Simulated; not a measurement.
Reaction (ligand exchange at the Si–C bond): `NC#C[SiH2][SiH3]` + `[NH2][GeH3]` → `[SiH3][SiH2][NH][GeH3]` + `C#CN`

Program: an electronic-structure code. Geometries: PBE0-D4/def2-TZVP. ΔE: electronic, gas phase. CCSD(T)/CBS adds triple-zeta CCSD(T) − MP2 to the extrapolated MP2 energy (def2 sets, frozen cores). This one scheme is used for every species. Functionals use def2-TZVPP. HSE06 is defined as in plane-wave codes. For Ge outer-core shells are correlated without core-valence functions, which leaves a few kJ/mol of doubt a bond. Scalar relativity is left out up to krypton. One conformer a species, not always the lowest.

```tsv
level	ΔE (kcal/mol)	difference from CCSD(T)/CBS
PBE-D4	1.0	2.7
BLYP-D4	-0.5	1.2
B97M-V	0.8	2.5
r2SCANh-D4	0.3	2.0
r2SCAN0-D4	-0.2	1.5
HSE06-D4	0.2	1.9
BHLYP-D4	-2.2	-0.5
CAM-B3LYP-D4	-1.9	-0.2
B2PLYP	-0.5	1.2
PBE	1.7	3.4
revPBE	2.4	4.1
r2SCANh	0.5	2.2
CCSD/def2-SVP	-1.6	0.1
SCS-MP2/def2-TZVPP	-1.4	0.3
CCSD(T)/def2-TZVPP	-1.5	0.2
MP2/def2-QZVPP	-1.3	0.4
CCSD(T)/CBS	-1.7	0
```

Largest T1 diagnostic among the species: 0.013.

Leaving LDA and LC-ωPBE aside and taking each functional with its dispersion term where it has one, the values spread over 3.2 kcal/mol, from BHLYP-D4 to PBE-D4. LDA lies −1.4 kcal/mol from PBE without D4. The D4 term adds −1.2 kcal/mol with B3LYP and −0.6 kcal/mol with PBE0; it sums over pairs of atoms, weighted by their polarisabilities, and B3LYP, whose exchange is more repulsive, gets the larger term. From BLYP to BHLYP (50 % exact exchange), in def2-TZVPP and without D4, ΔE moves by −2.1 kcal/mol.

B3LYP here is the variant with VWN-RPA as its local correlation; programs differ in this.

CCSD(T)/CBS has its own doubt, a few kJ/mol and more with outer-core shells, so smaller differences from it don't rank the levels.

Wall-clock times of runs on species here (6 to 13 atoms): BLYP-D4/def2-TZVPP single point (4 runs), 0.5 to 2.4 s each on 2 to 4 threads; CAM-B3LYP-D4/def2-TZVPP single point (4 runs), 0.65 to 3.9 s each on 2 to 4 threads; B97M-V/def2-TZVPP single point (4 runs), 1.4 to 9.5 s each on 2 to 4 threads; CCSD(T)/def2-QZVPP single point, 2.9 min on 2 threads. They ran on AMD EPYC 9R45 or Arm Neoverse V1 (where recorded). Some hosts were shared, so the times are rough. The program was a development build.
